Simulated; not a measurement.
Values are calculated unless marked as measured or tabulated.
Question: The mean radii <r> (bohr) of the occupied orbitals of an atom or ion are listed with their occupations. Level of theory: Dirac Kohn-Sham, XLYP, spin-unpolarised, spherical densities, finite nucleus; Fermi nuclear charge, rms radius of each element as measured or else 0.836 A^(1/3) + 0.57 fm (a radial shooting solver on a logarithmic mesh with Libxc functionals).

orbital  occ.      <r>
1s1/2       2  0.01070
2s1/2       2  0.04394
2p1/2       2  0.03454
2p3/2       4  0.04705
3s1/2       2   0.1157
3p1/2       2   0.1074
3p3/2       4   0.1297
3d3/2       4   0.1108
3d5/2       6   0.1170
4s1/2       2   0.2485
4p1/2       2   0.2444
4p3/2       4   0.2856
4d3/2       4   0.2776
4d5/2       6   0.2888
4f5/2       6   0.2687
4f7/2       8   0.2739
5s1/2       2   0.4930
5p1/2       2   0.5024
5p3/2       4   0.5802
5d3/2       4   0.6129
5d5/2       6   0.6354
6s1/2       2   0.9481
5f5/2       6   0.7152
6p1/2       2   0.9928
6p3/2       4    1.130

Name the element and its charge. Open shells, if any, fill j = l - 1/2 first.

Answer: Z = 107, bohrium, charge +15: Bh15+ in [Rn] 5f6. The 1s radius gives Z: for a bare nucleus <r> = (2 gamma + 1)/(2Z) with gamma = sqrt(1 - (Z/c)^2), 0.01051 bohr for Z = 107, and screening makes it slightly larger (0.01070 here). The occupations add up to 92, and the charge is Z minus that.

The run behind this took 0.38 s on one thread (processor not recorded).
